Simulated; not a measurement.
`C[S][Al]([F])[F]` + trisilane → `C[S][Al]([F])[SiH3]` + `F[SiH2][SiH3]`  (redistribution)

Calculated with an electronic-structure code (gas phase, PBE0-D4/def2-TZVP geometries, no zero-point term in ΔE). CCSD(T)/CBS adds triple-zeta CCSD(T) − MP2 to the extrapolated MP2 energy (def2 sets, frozen cores). DFT in def2-TZVPP. B3LYP here is the variant with VWN-RPA as its local correlation; programs differ in this. One conformer a species, not always the lowest.

(1) Is it downhill or uphill in electronic energy at CCSD(T)/CBS, and by how much? (Estimate.)

(2) What do these levels give: r2SCAN-D4, B3LYP-D4, B3LYP, HF/def2-TZVPP, HF/def2-QZVPP, MP2/CBS(def2)? (An estimate is asked.)

Largest T1 diagnostic among the species: 0.013.

Results:

(1) Computed: Uphill: ΔE = +0.63 eV.

(2) The program gave: r2SCAN-D4 0.65, B3LYP-D4 0.60, B3LYP 0.57, HF/def2-TZVPP 0.54, HF/def2-QZVPP 0.54, MP2/CBS(def2) 0.67 eV.

The D4 term adds +0.03 eV with B3LYP and +0.02 eV with PBE0; it sums over pairs of atoms, weighted by their polarisabilities, and B3LYP, whose exchange is more repulsive, gets the larger term. In def2-TZVPP, CCSD(T) changes the Hartree–Fock value by +0.09 eV (the triples alone add +0.01 eV) and MP2 changes it by +0.13 eV.

Wall-clock times of runs on species here (8 to 11 atoms): PBE0-D4/def2-TZVPP single point (4 runs), 1.4 to 7.5 s each; CCSD(T)/def2-TZVPP single point (4 runs), 13 s to 4.2 min each. They ran on 2 to 4 threads of Arm Neoverse V1 or Intel Xeon 6975P-C (where recorded). Some hosts were shared with other jobs. The program was a development build.
